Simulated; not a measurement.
Md3+, configuration [Rn] 5f12 (the NIST ground configuration).

Calculated with a radial shooting solver on a logarithmic mesh with Libxc functionals: scalar-relativistic Kohn-Sham, revPBE, spin-polarised, spherical densities, finite nucleus; open shells are filled with parallel spins first (spin-orbit coupling, left out, can overturn this in heavy ions); Fermi nuclear charge, rms radius 5.89 fm (estimated from 0.836 A^(1/3) + 0.57 fm).

Energy parts (eV):
| part | energy |
|---|---|
| total | -968925.65 |
| kinetic | 1190506.50 |
| electron-nucleus | -2497132.97 |
| Hartree | 352956.10 |
| exchange-correlation | -15255.28 |

Orbitals (lengths in bohr, moments of r in powers of bohr; r(max) is where P^2 peaks; r(90%) holds 90 % of the orbital's charge):
orbital	occ.	eigenvalue (eV)	r(90%)	r(max)
1s down	1	-146243.7	0.0221	0.006775
1s up	1	-146243.7	0.0221	0.006775
2s up	1	-28401.68	0.0777	0.04154
2s down	1	-28401.67	0.0777	0.04154
2p up	3	-22727.98	0.0779	0.03660
2p down	3	-22727.97	0.0779	0.03660
3s up	1	-7400.091	0.189	0.1184
3s down	1	-7399.783	0.189	0.1184
3p up	3	-5857.751	0.202	0.1237
3p down	3	-5857.420	0.202	0.1237
3d up	5	-4707.858	0.190	0.1016
3d down	5	-4707.596	0.190	0.1016
4s up	1	-2004.722	0.393	0.2626
4s down	1	-2004.530	0.393	0.2626
4p up	3	-1502.876	0.433	0.2854
4p down	3	-1502.721	0.433	0.2854
4d up	5	-1064.631	0.457	0.2879
4d down	5	-1064.455	0.457	0.2879
4f up	7	-624.3550	0.459	0.2458
4f down	7	-624.0647	0.459	0.2458
5s up	1	-485.5517	0.783	0.5333
5s down	1	-484.6566	0.783	0.5331
5p up	3	-324.2517	0.897	0.5983
5p down	3	-323.1187	0.896	0.5980
5d up	5	-173.4690	1.06	0.6659
5d down	5	-172.1780	1.06	0.6653
6s up	1	-92.0720	1.72	1.113
6s down	1	-91.0050	1.73	1.114
6p up	3	-54.1413	2.19	1.353
6p down	3	-53.4125	2.20	1.357
5f up	7	-36.3156	1.63	0.7992
5f down	5	-35.0895	1.64	0.7990

The highest occupied level is 5f down at -35.089 eV. Summed over all electrons, <r^2> = 47.53 bohr^2, which gives a Langevin (diamagnetic) susceptibility term of -37.6 x 10^-6 cm^3/mol. The spin density at the nucleus is -6.63 e/bohr^3 (1s 0.02, 2s -1.68, 3s -12.43, 4s 11.80, 5s -37.42, 6s 33.09).

The calculation behind this took 0.37 s (wall time) on one thread of Intel Xeon Platinum 8375C. The host was shared with other jobs, which can slow a run.
